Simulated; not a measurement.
Geometry optimisation of C6H19N3OTi⁺, that is Ti(OH)(NMe2)3 with one electron fewer.

```yaml
crystal:
  periodic: [false, false, false]
  atoms:
    - {symbol: Ti, position_ang: [0.025046, 0.043603, 0.735404]}
    - {symbol: O, position_ang: [0.087616, 0.077520, 2.566963]}
    - {symbol: H, position_ang: [-0.206322, -0.561746, 3.236512]}
    - {symbol: N, position_ang: [1.771175, -0.054098, -0.040390]}
    - {symbol: C, position_ang: [2.880099, 0.570122, 0.649657]}
    - {symbol: C, position_ang: [2.140006, -0.716452, -1.268875]}
    - {symbol: H, position_ang: [3.691514, -0.161471, 0.890273]}
    - {symbol: H, position_ang: [2.543443, 1.014559, 1.609219]}
    - {symbol: H, position_ang: [3.350625, 1.384036, 0.043605]}
    - {symbol: H, position_ang: [1.255673, -1.202461, -1.726773]}
    - {symbol: H, position_ang: [2.563602, -0.003789, -2.020985]}
    - {symbol: H, position_ang: [2.919883, -1.503000, -1.107505]}
    - {symbol: N, position_ang: [-0.854756, 1.582875, 0.035902]}
    - {symbol: C, position_ang: [-1.940522, 2.166699, 0.796462]}
    - {symbol: C, position_ang: [-0.517066, 2.311590, -1.164261]}
    - {symbol: H, position_ang: [-1.735618, 3.231390, 1.071197]}
    - {symbol: H, position_ang: [-2.097179, 1.606620, 1.741807]}
    - {symbol: H, position_ang: [-2.904327, 2.158157, 0.229466]}
    - {symbol: H, position_ang: [0.342045, 1.836578, -1.677075]}
    - {symbol: H, position_ang: [-1.371211, 2.347355, -1.885328]}
    - {symbol: H, position_ang: [-0.240267, 3.373488, -0.947131]}
    - {symbol: N, position_ang: [-0.950259, -1.437267, 0.040290]}
    - {symbol: C, position_ang: [-0.478662, -2.727383, 0.498154]}
    - {symbol: C, position_ang: [-2.076717, -1.499362, -0.858275]}
    - {symbol: H, position_ang: [-1.264112, -3.296139, 1.056232]}
    - {symbol: H, position_ang: [0.390842, -2.606529, 1.181825]}
    - {symbol: H, position_ang: [-0.141387, -3.379885, -0.345411]}
    - {symbol: H, position_ang: [-2.382430, -0.477473, -1.156734]}
    - {symbol: H, position_ang: [-1.839045, -2.073350, -1.789428]}
    - {symbol: H, position_ang: [-2.961670, -2.004207, -0.394799]}
basis:
  gaussian: {orbitals: def2-SVP}
total_charge: 1
magnetization: {spin_polarized: true, initial_magnetization: 1}
hamiltonian: {xc: pbe, dispersion: d4}
scf: {lower_state_search: "off"}
output: {orbitals: {seedname: orbitals}}
relax: {f_tol: 0.03, max_steps: 70}
```

```sh
$ dft run in.yaml --threads 2 --pin off --events-out ev --progress --plain --max-ram 22528MiB --backend cuda --devices 0, --max-vram 18GiB
```

It prints (some lines left out):

```
Functional definition: PBE
  name "PBE"
  cite "Perdew, Burke & Ernzerhof, Phys. Rev. Lett. 77, 3865 (1996) doi:10.1103/PhysRevLett.77.3865"
  parent pbe
  parameter kappa = 0.804
  parameter beta = 0.06672455060314922
  exchange = pbe_x(kappa = kappa, mu = beta*pi^2/3)
  correlation = pbe_c(beta = beta)
these checks for a lower state are left out or cut short: stability, starts, cluster_reference, orbital_swaps, neighbouring_geometries, increment
mean field -36126.06559449 eV, -1327.6084234706 hartree, gradient 2.4e-6 eV, S^2 0.762605; 0 other end points of the search recorded, 0 dependent functions left out
the calculation of the forces begins
relax step   1: F+E_penalty+E_count = -36126.87658170 eV  Δ(F+E_penalty+E_count) = +0.000e0 eV  max|allowed force component| = 1.092e0 eV/Å  Δτ_max = 0.0000 Å  (56 SCF iters, accepted)
these checks for a lower state are left out or cut short: stability, starts, cluster_reference, orbital_swaps, neighbouring_geometries, increment
mean field -36126.21895711 eV, -1327.6140594429 hartree, gradient 2.3e-6 eV, S^2 0.764239; 0 other end points of the search recorded, 0 dependent functions left out
the calculation of the forces begins
relax step   2: F+E_penalty+E_count = -36127.02313657 eV  Δ(F+E_penalty+E_count) = -1.466e-1 eV  max|allowed force component| = 5.065e-1 eV/Å  Δτ_max = 0.1943 Å  (31 SCF iters, accepted)
these checks for a lower state are left out or cut short: stability, starts, cluster_reference, orbital_swaps, neighbouring_geometries, increment
mean field -36126.29245400 eV, -1327.6167604038 hartree, gradient 2.3e-6 eV, S^2 0.765146; 0 other end points of the search recorded, 0 dependent functions left out
the calculation of the forces begins
relax step   3: F+E_penalty+E_count = -36127.09443339 eV  Δ(F+E_penalty+E_count) = -7.130e-2 eV  max|allowed force component| = 1.666e-1 eV/Å  Δτ_max = 0.1969 Å  (30 SCF iters, accepted)
these checks for a lower state are left out or cut short: stability, starts, cluster_reference, orbital_swaps, neighbouring_geometries, increment
mean field -36126.34429304 eV, -1327.6186654534 hartree, gradient 2.0e-6 eV, S^2 0.765421; 0 other end points of the search recorded, 0 dependent functions left out
the calculation of the forces begins
relax step   4: F+E_penalty+E_count = -36127.14677639 eV  Δ(F+E_penalty+E_count) = -5.234e-2 eV  max|allowed force component| = 1.501e-1 eV/Å  Δτ_max = 0.1930 Å  (29 SCF iters, accepted)
these checks for a lower state are left out or cut short: stability, starts, cluster_reference, orbital_swaps, neighbouring_geometries, increment
mean field -36126.38382329 eV, -1327.6201181634 hartree, gradient 1.9e-6 eV, S^2 0.765625; 0 other end points of the search recorded, 0 dependent functions left out
the calculation of the forces begins
relax step   5: F+E_penalty+E_count = -36127.18849252 eV  Δ(F+E_penalty+E_count) = -4.172e-2 eV  max|allowed force component| = 1.357e-1 eV/Å  Δτ_max = 0.1912 Å  (29 SCF iters, accepted)
these checks for a lower state are left out or cut short: stability, starts, cluster_reference, orbital_swaps, neighbouring_geometries, increment
mean field -36126.41295747 eV, -1327.6211888249 hartree, gradient 1.7e-6 eV, S^2 0.766012; 0 other end points of the search recorded, 0 dependent functions left out
the calculation of the forces begins
relax step   6: F+E_penalty+E_count = -36127.21865577 eV  Δ(F+E_penalty+E_count) = -3.016e-2 eV  max|allowed force component| = 1.923e-1 eV/Å  Δτ_max = 0.1935 Å  (28 SCF iters, accepted)
these checks for a lower state are left out or cut short: stability, starts, cluster_reference, orbital_swaps, neighbouring_geometries, increment
mean field -36126.42867234 eV, -1327.6217663355 hartree, gradient 1.7e-6 eV, S^2 0.766499; 0 other end points of the search recorded, 0 dependent functions left out
the calculation of the forces begins
relax step   7: F+E_penalty+E_count = -36127.23419945 eV  Δ(F+E_penalty+E_count) = -1.554e-2 eV  max|allowed force component| = 3.149e-1 eV/Å  Δτ_max = 0.1745 Å  (28 SCF iters, accepted)
these checks for a lower state are left out or cut short: stability, starts, cluster_reference, orbital_swaps, neighbouring_geometries, increment
mean field -36126.43814559 eV, -1327.6221144713 hartree, gradient 2.8e-6 eV, S^2 0.766669; 0 other end points of the search recorded, 0 dependent functions left out
the calculation of the forces begins
relax step   8: F+E_penalty+E_count = -36127.24431692 eV  Δ(F+E_penalty+E_count) = -1.012e-2 eV  max|allowed force component| = 3.089e-1 eV/Å  Δτ_max = 0.0832 Å  (26 SCF iters, accepted)
[...]
the calculation of the forces begins
relax step  10: F+E_penalty+E_count = -36127.25877615 eV  Δ(F+E_penalty+E_count) = -4.099e-3 eV  max|allowed force component| = 7.220e-2 eV/Å  Δτ_max = 0.1169 Å  (28 SCF iters, accepted)
these checks for a lower state are left out or cut short: stability, starts, cluster_reference, orbital_swaps, neighbouring_geometries, increment
mean field -36126.45169942 eV, -1327.6226125651 hartree, gradient 1.2e-6 eV, S^2 0.767459; 0 other end points of the search recorded, 0 dependent functions left out
the calculation of the forces begins
relax step  11: F+E_penalty+E_count = -36127.26017640 eV  Δ(F+E_penalty+E_count) = -1.400e-3 eV  max|allowed force component| = 3.852e-2 eV/Å  Δτ_max = 0.0388 Å  (28 SCF iters, accepted)
these checks for a lower state are left out or cut short: stability, starts, cluster_reference, orbital_swaps, neighbouring_geometries, increment
mean field -36126.45270842 eV, -1327.6226496454 hartree, gradient 2.0e-6 eV, S^2 0.767703; 0 other end points of the search recorded, 0 dependent functions left out
the calculation of the forces begins
relax step  12: F+E_penalty+E_count = -36127.26119400 eV  Δ(F+E_penalty+E_count) = -1.018e-3 eV  max|allowed force component| = 3.644e-2 eV/Å  Δτ_max = 0.0563 Å  (27 SCF iters, accepted)
these checks for a lower state are left out or cut short: stability, starts, cluster_reference, orbital_swaps, neighbouring_geometries, increment
mean field -36126.45369436 eV, -1327.6226858779 hartree, gradient 2.8e-6 eV, S^2 0.768053; 0 other end points of the search recorded, 0 dependent functions left out
the calculation of the forces begins
relax step  13: F+E_penalty+E_count = -36127.26189255 eV  Δ(F+E_penalty+E_count) = -6.986e-4 eV  max|allowed force component| = 3.493e-2 eV/Å  Δτ_max = 0.0849 Å  (26 SCF iters, accepted)
these checks for a lower state are left out or cut short: stability, starts, cluster_reference, orbital_swaps, neighbouring_geometries, increment
mean field -36126.45407418 eV, -1327.6226998362 hartree, gradient 1.8e-6 eV, S^2 0.768225; 0 other end points of the search recorded, 0 dependent functions left out
the calculation of the forces begins
relax step  14: F+E_penalty+E_count = -36127.26230346 eV  Δ(F+E_penalty+E_count) = -4.109e-4 eV  max|allowed force component| = 3.141e-2 eV/Å  Δτ_max = 0.0465 Å  (27 SCF iters, accepted)
these checks for a lower state are left out or cut short: stability, starts, cluster_reference, orbital_swaps, neighbouring_geometries, increment
mean field -36126.45475505 eV, -1327.6227248577 hartree, gradient 1.6e-6 eV, S^2 0.768401; 0 other end points of the search recorded, 0 dependent functions left out
the calculation of the forces begins
relax step  15: F+E_penalty+E_count = -36127.26267743 eV  Δ(F+E_penalty+E_count) = -3.740e-4 eV  max|allowed force component| = 1.904e-2 eV/Å  Δτ_max = 0.0379 Å  (27 SCF iters, accepted)
these checks for a lower state are left out or cut short: stability, starts, cluster_reference, orbital_swaps, neighbouring_geometries, increment
mean field -36126.45512873 eV, -1327.6227385900 hartree, gradient 1.8e-6 eV, S^2 0.768546; 0 other end points of the search recorded, 0 dependent functions left out
the calculation of the forces begins
relax step  16: F+E_penalty+E_count = -36127.26292146 eV  Δ(F+E_penalty+E_count) = -2.440e-4 eV  max|allowed force component| = 1.927e-2 eV/Å  Δτ_max = 0.0401 Å  (27 SCF iters, accepted)
Total energy: -36127.26299105 eV, -1327.6524269827 hartree
Atom 0 at    -0.046718    -0.092357     0.755338 Å, force    -0.000714     0.011062     0.008312 eV/Å
Atom 1 at     0.096710    -0.047502     2.525573 Å, force    -0.000125    -0.012736     0.003717 eV/Å
Atom 2 at     0.042175    -0.480349     3.395607 Å, force     0.000095     0.009649    -0.007909 eV/Å
Atom 3 at     1.722301     0.079690    -0.042573 Å, force    -0.003311    -0.002579     0.003139 eV/Å
Atom 4 at     2.872270     0.445458     0.759672 Å, force     0.001803     0.000042     0.000940 eV/Å
Atom 5 at     2.000724    -0.094093    -1.448872 Å, force     0.001305     0.001513    -0.003188 eV/Å
Atom 6 at     3.667233    -0.333308     0.689027 Å, force    -0.000737     0.000644    -0.000669 eV/Å
Atom 7 at     2.588447     0.570746     1.820845 Å, force     0.000754    -0.000096     0.000052 eV/Å
Atom 8 at     3.323855     1.396420     0.391982 Å, force     0.000391    -0.001904     0.000923 eV/Å
Atom 9 at     1.095845    -0.395035    -2.011123 Å, force    -0.000118    -0.000485    -0.001438 eV/Å
Atom 10 at     2.405306     0.842547    -1.898419 Å, force    -0.000189    -0.001519    -0.000335 eV/Å
Atom 11 at     2.772131    -0.884203    -1.603832 Å, force    -0.000852     0.000933    -0.000604 eV/Å
Atom 12 at    -0.921381     1.520727     0.153487 Å, force     0.003334     0.008898     0.007399 eV/Å
Atom 13 at    -1.397644     2.514857     1.097734 Å, force    -0.003764     0.001636    -0.002444 eV/Å
Atom 14 at    -1.107912     1.879927    -1.233949 Å, force    -0.001270     0.001750    -0.008619 eV/Å
Atom 15 at    -0.900114     3.497214     0.923409 Å, force    -0.003029    -0.006448    -0.000933 eV/Å
Atom 16 at    -1.202624     2.194592     2.137579 Å, force    -0.000286    -0.000315    -0.000127 eV/Å
Atom 17 at    -2.492952     2.682235     0.972632 Å, force     0.005769    -0.000862    -0.000090 eV/Å
Atom 18 at    -0.682485     1.118009    -1.915940 Å, force    -0.001100     0.003893     0.002222 eV/Å
Atom 19 at    -2.189617     1.996635    -1.476261 Å, force     0.004052    -0.000414    -0.000441 eV/Å
Atom 20 at    -0.615617     2.853546    -1.462732 Å, force    -0.003456    -0.004164     0.001218 eV/Å
Atom 21 at    -0.870850    -1.632505    -0.013521 Å, force     0.002094    -0.019269    -0.000741 eV/Å
Atom 22 at    -1.070191    -2.787412     0.850179 Å, force     0.001396     0.007335     0.002249 eV/Å
Atom 23 at    -1.327340    -1.834136    -1.371937 Å, force    -0.003336     0.007021    -0.013445 eV/Å
Atom 24 at    -2.150034    -3.052840     0.921208 Å, force     0.006203    -0.002278     0.000636 eV/Å
Atom 25 at    -0.696573    -2.588241     1.873825 Å, force    -0.002134    -0.003789     0.001598 eV/Å
Atom 26 at    -0.533414    -3.680087     0.454288 Å, force    -0.004804     0.002455     0.000636 eV/Å
Atom 27 at    -1.184868    -0.926027    -1.989920 Å, force    -0.004436    -0.009324     0.003955 eV/Å
Atom 28 at    -0.783955    -2.676884    -1.859118 Å, force    -0.006056     0.007014     0.005046 eV/Å
Atom 29 at    -2.412687    -2.087643    -1.394188 Å, force     0.012522     0.002337    -0.001058 eV/Å
Dipole moment:     0.039782    -0.070634    -0.073164 e Å
Checks for a lower state left out: stability, starts, cluster_reference, orbital_swaps, neighbouring_geometries, increment
```

Run time 56 s (2 threads of AMD EPYC 7R13 on a shared host and a share (18 GiB) of an NVIDIA H100 80GB HBM3), peak host memory 0.98 GiB.
